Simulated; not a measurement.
One change: `S[SiH2]BCCl` becomes `FB(CCl)[SiH2]S`.

PBE0-D4/def2-TZVP geometries, multiplicity 1. Each molecule was computed in one conformer, which needn't be the lowest.

```tsv
property	`S[SiH2]BCCl`
LUMO energy (PBE/def2-TZVPP) / eV	-2.06
HOMO–LUMO gap (ωB97M-V/def2-TZVPP) / eV	10.10
LUMO energy (B3LYP/def2-TZVPP) / eV	-1.29
LUMO energy (ωB97M-V/def2-TZVPP) / eV	0.82
HOMO energy (ωB97M-V/def2-TZVPP) / eV	-9.28
HOMO energy (B3LYP/def2-TZVPP) / eV	-6.88
```

(1) What does the change do to each property? (Estimate.)

## Answers

(1) The program gave:
```csv
property,`FB(CCl)[SiH2]S`,shift
LUMO energy (PBE/def2-TZVPP) / eV,-2.64,-0.58
HOMO–LUMO gap (ωB97M-V/def2-TZVPP) / eV,9.84,-0.26
LUMO energy (B3LYP/def2-TZVPP) / eV,-1.88,-0.59
LUMO energy (ωB97M-V/def2-TZVPP) / eV,0.32,-0.50
HOMO energy (ωB97M-V/def2-TZVPP) / eV,-9.52,-0.24
HOMO energy (B3LYP/def2-TZVPP) / eV,-7.11,-0.23
```

With PBE0 the HOMO falls by 0.23 eV and the LUMO falls by 0.60 eV, so the gap narrows by about 0.37 eV. PBE moves the HOMO by -0.20 eV and ωB97M-V by -0.24 eV.

B3LYP here is the variant with VWN-RPA as its local correlation; programs differ in this.

Positive LUMOs are unbound, so they and the gaps depend on the basis.

Wall times of runs on species here (11 atoms): PBE0-D4/def2-TZVPP single point (2 runs), 4.3 to 4.4 s each; wB97M-V/def2-TZVPP single point (2 runs), 14 to 16 s each; PBE0-D4/def2-TZVP relaxation (2 runs), 45 to 53 s each. They ran on 4 threads of Arm Neoverse V1 or Arm Neoverse V2. The hosts were shared with other jobs. The program was a development build.
